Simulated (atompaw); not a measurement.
Building the PAW (atompaw) potential for Tl (PBE, scalar-relativistic).

- Element: thallium
- Generator: atompaw 4.2.0.5
- Type: PAW
- Functional: PBE
- Relativity: scalar-relativistic
- Frozen core: [Xe] 4f14
- Valence charge: 13
- Reference configuration: 5d10 6s2 6p1
- Partial waves: 6s (bound): rc 3.00 bohr; 6s channel at 1.95 Ry: rc 3.00 bohr; 6p (bound): rc 3.00 bohr; 6p channel at 1.85 Ry: rc 3.00 bohr; 5d (bound): rc 2.10 bohr; 5d channel at -0.8 Ry: rc 2.10 bohr
- Local potential: bessel scheme, radius 2.30 bohr
- Core correction: smooth core density matched at 1.85 bohr
- Augmentation charge: besselshape compensation charge, radius 2.25 bohr; PAW radius 3.00 bohr; waves and projectors: custom rrkj gramschmidtortho

All-electron outer shells of the reference configuration (PBE, scalar-relativistic, ld1.x):

| shell | level (eV) | outermost node (bohr) | outermost maximum (bohr) |
| --- | --- | --- | --- |
| 4f | -114.03 | – | 0.36 |
| 5p | -76.10 | 0.50 | 0.91 |
| 5d | -15.49 | 0.53 | 1.11 |
| 6s | -9.55 | 1.04 | 2.08 |
| 6p | -2.37 | 1.23 | 2.91 |

Problem. Does the generator finish with these settings?

Solution. Yes, a potential is produced.

Problem. Estimate the cutoffs (Ry, on a coarse ladder) from which the occupation-weighted sum of valence levels, in a spherical-Bessel basis at the reference potential, stays within 10 and 1 mRy of its value at 400 Ry.

Solution. 25 Ry and 40 Ry.

Problem. What does a ghost test show?

Solution. No extra level below or beside the all-electron valence levels (s, p, d, f tested).

Problem. Is the overlap operator S = 1 + Σ q|β⟩⟨β| positive definite (Bessel basis up to 400 Ry)?

Solution. Yes: its lowest eigenvalue is 0.55 (p channel).

Problem. Which valence shell sets the plane-wave cutoff?

Solution. 5d: its level needs 25 Ry to come within 1 mRy, against 6 Ry for 6s.

The atompaw run behind this took 21 s (wall time) on one thread (processor not recorded).
